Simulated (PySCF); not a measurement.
## Db⁸⁰⁺ (dubnium, charge +80): LDA calculation

Configuration: [Ar] 3d7, high-spin 4F determinant. All numbers are calculated (PySCF 2.14, the spin-free X2C one-electron Hamiltonian (Gaussian nucleus), in an even-tempered Gaussian basis (16 s from 29 bohr⁻², ratio 2.5; 13 p from 37 bohr⁻², ratio 2.5; 7 d from 37 bohr⁻², ratio 2.5; 4 f from 140 bohr⁻², ratio 2.7; 3 g from 210 bohr⁻², ratio 2.7)).

```json
{
 "Total energy": "-32297.90 hartree",
 "One-electron energy": "-35714.00 hartree",
 "Hartree (Coulomb) energy": "3772.29 hartree",
 "Exchange-correlation energy": "-356.18 hartree",
 "⟨S²⟩": "3.7500",
 "⟨L²⟩": "12.000",
 "Sum of ⟨r⟩": "2.113 bohr",
 "Sum of ⟨r²⟩": "0.2547 bohr²"
}
```

```json
{"shell": "1s α", "electrons": "1", "mean orbital energy (eV)": "-167091.5", "spread (eV)": "0", "rms radius, mean of both spins (bohr)": "0.0123"}
{"shell": "1s β", "electrons": "1", "mean orbital energy (eV)": "-167090.9", "spread (eV)": "0", "rms radius, mean of both spins (bohr)": "0.0123"}
{"shell": "2s α", "electrons": "1", "mean orbital energy (eV)": "-38013.5", "spread (eV)": "0", "rms radius, mean of both spins (bohr)": "0.0498"}
{"shell": "2s β", "electrons": "1", "mean orbital energy (eV)": "-37994.3", "spread (eV)": "0", "rms radius, mean of both spins (bohr)": "0.0498"}
{"shell": "2p α", "electrons": "3", "mean orbital energy (eV)": "-31524.2", "spread (eV)": "0", "rms radius, mean of both spins (bohr)": "0.0488"}
{"shell": "2p β", "electrons": "3", "mean orbital energy (eV)": "-31506.6", "spread (eV)": "0", "rms radius, mean of both spins (bohr)": "0.0488"}
{"shell": "3s α", "electrons": "1", "mean orbital energy (eV)": "-14180.4", "spread (eV)": "0", "rms radius, mean of both spins (bohr)": "0.125"}
{"shell": "3s β", "electrons": "1", "mean orbital energy (eV)": "-14154.4", "spread (eV)": "0", "rms radius, mean of both spins (bohr)": "0.125"}
{"shell": "3p α", "electrons": "3", "mean orbital energy (eV)": "-12376.3", "spread (eV)": "0", "rms radius, mean of both spins (bohr)": "0.131"}
{"shell": "3p β", "electrons": "3", "mean orbital energy (eV)": "-12351.8", "spread (eV)": "0", "rms radius, mean of both spins (bohr)": "0.131"}
{"shell": "3d α", "electrons": "5", "mean orbital energy (eV)": "-11097.0", "spread (eV)": "11.471", "rms radius, mean of both spins (bohr)": "0.120"}
{"shell": "3d β", "electrons": "2", "mean orbital energy (eV)": "-11069.6", "spread (eV)": "0", "rms radius, mean of both spins (bohr)": "0.120"}
```

Spin-orbit coupling is strong in this species (close to jj coupling), so the high-spin LS determinant is a model state, not a physical level.

Densities and radii are taken from the X2C orbitals without a picture-change correction, which distorts them close to the nucleus.
